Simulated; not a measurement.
The holmium ion Ho2+, configuration [Xe] 4f11. Calculated with a radial shooting solver on a logarithmic mesh with Libxc functionals: scalar-relativistic Kohn-Sham, LDA (Slater exchange, Perdew-Zunger correlation), spin-polarised, spherical densities, point nucleus; open shells are filled with parallel spins first (spin-orbit coupling, left out, can overturn this in heavy ions).

Local quantities along the radius. ELF = 1/(1 + alpha^2) is the electron localisation function; alpha = (tau - tau_W)/tau_unif compares the Pauli kinetic energy density with that of the uniform gas (summed over spins). tau is taken from the large components.

```
   r/bohr * ELF (the largest magnitude, 0.999, reaches the edge; | marks zero)
 0.001984 |                                                      *
 0.002625 |                                                      *
 0.003473 |                                                      *
 0.004595 |                                                      *
  0.00608 |                                                      *
 0.008045 |                                                      *
  0.01064 |                                                     *
  0.01408 |                                                 *
  0.01863 |                                      *
  0.02466 |                      *
  0.03236 |                 *
  0.04282 |                            *
  0.05666 |                                       *
  0.07497 |                                     *
  0.09919 |                      *
   0.1312 |                     *
   0.1736 |                                     *
   0.2298 |                                     *
    0.304 |              *
   0.4022 |                        *
   0.5322 |                                       *
   0.7042 |                             *
   0.9243 |                 *
    1.223 |                          *
    1.618 |                                *
    2.141 |                    *
    2.833 |   *
    3.748 *
    4.959 *
```

On this mesh the ELF has minima near r = 0.032, 0.11, 0.35, 0.92 bohr, which separate the shells, and maxima near 0.065 (0.74), 0.20 (0.74), 0.53 (0.72), 1.6 (0.60).

The run behind this needed 0.38 s of wall time on one thread (processor not recorded).
